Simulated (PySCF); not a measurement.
Db⁹⁴⁺: ionisation energy

Db⁹⁴⁺ [Ne] 3s1 (2S) → Db⁹⁵⁺ [Ne] (1S), as a difference of total energies. All numbers are calculated (PySCF 2.14, the spin-free X2C one-electron Hamiltonian (Gaussian nucleus), in an even-tempered Gaussian basis (16 s from 40 bohr⁻², ratio 2.5; 13 p from 52 bohr⁻², ratio 2.5; 4 d from 180 bohr⁻², ratio 2.7; 4 f from 280 bohr⁻², ratio 2.7)). Correlated levels: outer shells: 1s2 frozen; virtual orbitals above 40 to 60 times the deepest correlated orbital energy dropped. The calculations carry no spin-orbit coupling.

```csv
method,ionisation energy (eV)
UHF,17124.4
MP2 (outer shells),17125.4
SCS-MP2 (outer shells),17125.2
CCSD (outer shells),17125.4
CCSD(T) (outer shells),17125.4
```

Breit and QED terms and the two-electron picture change are absent.

For comparison: 17100 ± 400 eV (theoretical estimate listed by NIST; NIST Atomic Spectra Database, ionization energies).
